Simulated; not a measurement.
Results of a calculation; reference values are marked as such.
Initial-state core-level shifts of neutral roentgenium when its valence configuration changes from [Rn] 5f14 6d10 7s1. Code: a radial shooting solver on a logarithmic mesh with Libxc functionals. Model: scalar-relativistic Kohn-Sham, PBE, spin-polarised, spherical densities, finite nucleus; open shells are filled with parallel spins first (spin-orbit coupling, left out, can overturn this in heavy ions); Fermi nuclear charge, rms radius 6.05 fm (estimated from 0.836 A^(1/3) + 0.57 fm). Shifts are changes of the shell-averaged eigenvalues in eV (positive: less bound); the change of the density at the nucleus, which sets a Mossbauer isomer shift, is in e/bohr^3, on a base of 3.697e+07.

| valence | 3d | 4s | 5s | 5d | density at nucleus |
|---|---|---|---|---|---|
| 5f13 6d10 7s2 | -11.124 | -10.816 | -10.089 | -9.012 | +2360 |
| 5f12.5 6d10 7s2 7p0.5 | -18.341 | -17.870 | -16.744 | -15.097 | +2955 |
| 5f14 6d9 7s2 | -1.716 | -1.692 | -1.681 | -1.688 | +1575 |
| 5f14 6d9.5 7s1 7p0.5 | -2.109 | -2.105 | -2.103 | -2.104 | +89 |
| 5f13 6d10 7s1 7p1 | -13.633 | -13.340 | -12.619 | -11.536 | +893 |
| 5f14 6d10 7p1 | -2.501 | -2.515 | -2.521 | -2.515 | -1424 |
| 5f14 6d9.5 7s1.5 | -0.843 | -0.832 | -0.827 | -0.830 | +775 |
| 5f14 6d8 7s1 7p2 | -8.027 | -7.997 | -7.978 | -7.978 | +365 |
| 5f13.5 6d10 7s1 7p0.5 | -6.790 | -6.650 | -6.302 | -5.770 | +442 |

Run times: 10 timed runs behind this took 0.4 to 0.48 s of wall time each (median 0.41 s), on one thread (processor not recorded).
